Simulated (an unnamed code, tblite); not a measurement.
Cost and result up the ladder for Me2Te2 (C₂H₆Te₂) (10 atoms). The state is a singlet with charge 0. Geometry: r2SCAN-D4/def2-SVP.

```xyz
10

C    -0.1288   -0.5161   -2.1925
Te   -1.1261   -1.4937   -0.5192
Te   -1.4720    0.6699    1.0739
C     0.4348    0.6128    2.1277
H     0.0147   -1.2874   -2.9640
H     0.8432   -0.1227   -1.8703
H    -0.7703    0.2866   -2.5763
H     0.4147    1.4380    2.8555
H     0.5324   -0.3478    2.6485
H     1.2572    0.7603    1.4169
```

The unnamed code on 4 threads of Arm Neoverse V2 on a shared host; xTB runs through tblite. Times are rough, summed over both states, and most runs start from the orbitals of an earlier one. PBE0-D4/def2-TZVP serves as the yardstick here, not as an exact answer. Differences are given only for rows in sets of like size (and for xTB, whose basis is part of the method), since another set adds its own error. The other state is a doublet.

In the def2 sets Te takes a core potential; there is no spin–orbit coupling. The xTB rows come from tblite. Correlated methods freeze 10 core orbitals; core or outer-core shells of Te are correlated, in sets that lack core-valence functions. The rows differ in basis, and correlated rows in double-zeta sets carry the largest basis error. HOMO above LUMO, or a gap near zero within one spin, warns that the state may not be the lowest or that an electron is smeared out.

Correlated methods converge slowly with the basis, most of all in double-zeta sets.

Raw xTB energies of ions are shifted by several eV.

```
                            level  functions  wall time
                         GFN2-xTB         32          –
                         GFN1-xTB         38          –
                 PBE-D4/def2-TZVP        198      4.6 s
r2SCAN-D4/def2-TZVP (with forces)        198       12 s
                PBE0-D4/def2-TZVP        198       13 s
                 CCSD(T)/def2-SVP        110       67 s
```

(1) Estimate what each level gives for the vertical IE (eV).

## Answers

(1) 
| level | vertical IE (eV) | difference from PBE0-D4/def2-TZVP (eV) | remarks |
| --- | --- | --- | --- |
| GFN2-xTB | 12.69 | 4.78 | – |
| GFN1-xTB | 13.17 | 5.26 | – |
| PBE-D4/def2-TZVP | 7.69 | -0.22 | gap within one spin near zero (+1 doublet) |
| r2SCAN-D4/def2-TZVP (with forces) | 7.81 | -0.10 | – |
| PBE0-D4/def2-TZVP | 7.91 | 0.00 | – |
| CCSD(T)/def2-SVP | 7.77 | – | – |
